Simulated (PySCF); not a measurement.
hydrogen fluoride (hydrogen fluoride), singlet, at the geometry optimised at the base level. Base run: PBE/def2-SVP, frequencies run with PySCF.

PySCF was given this input:
```python
from pyscf import gto, scf, dft
from pyscf.hessian import thermo

mol = gto.Mole()
mol.atom = '''
    F    -0.000000   -0.000000   -0.093236
    H     0.000000    0.000000    0.839122
'''
mol.basis = 'def2-svp'
mol.charge = 0
mol.spin = 0
mol.verbose = 3
mol.build()

mf = dft.RKS(mol)
mf.xc = 'pbe'
mf.kernel()
hess = mf.Hessian().kernel()
freq = thermo.harmonic_analysis(mf.mol, hess)
print('frequencies / cm-1', freq['freq_wavenumber'].round(1))
th = thermo.thermo(mf, freq['freq_au'], 298.15, 101325)
thermo.dump_thermo(mf.mol, th)
```

The base run was repeated with changes; each row names its change, and settings that it needs were set with it.

| change | lowest frequency (cm⁻¹, imaginary negative) | highest frequency (cm⁻¹) | ZPE (kcal/mol) | G - E (kcal/mol) | S (cal/mol/K) | symmetry number |
|---|---|---|---|---|---|---|
| base | 3967 | 3967 | 5.67 | -4.64 | 41.5 | 1 |
| basis, same geometry = def2-TZVP | 3971 | 3971 | 5.68 | -4.63 | 41.5 | 1 |
| geometry = the start, not optimised at this level | 3965 | 3965 | 5.67 | -4.64 | 41.5 | 1 |
| temperature (K) = 200 | 3967 | 3967 | 5.67 | -0.69 | 38.8 | 1 |
| basis, same geometry = cc-pVDZ | (withheld) | (withheld) | (withheld) | (withheld) | 41.5 | 1 |
| basis, same geometry = STO-3G | 4673 | 4673 | 6.68 | -3.63 | 41.5 | 1 |
| isotope = D at atom 2 | (withheld) | (withheld) | (withheld) | - | - | - |
| pressure (Pa) = 1000000 | 3967 | 3967 | 5.67 | -3.28 | 37.0 | 1 |
| grids.level = 1 | 3967 | 3967 | 5.67 | -4.64 | 41.5 | 1 |

Problem. Complete the blanks.

Solution. 
- basis, same geometry = cc-pVDZ, lowest frequency (cm⁻¹, imaginary negative): 3944
- basis, same geometry = cc-pVDZ, highest frequency (cm⁻¹): 3944
- basis, same geometry = cc-pVDZ, ZPE (kcal/mol): 5.64
- basis, same geometry = cc-pVDZ, G - E (kcal/mol): -4.67
- isotope = D at atom 2, lowest frequency (cm⁻¹, imaginary negative): 2876
- isotope = D at atom 2, highest frequency (cm⁻¹): 2876
- isotope = D at atom 2, ZPE (kcal/mol): 4.11

Harmonic values, unscaled, for an ideal gas; the base geometry was optimised at the base level, and rows that don't name a geometry use it.
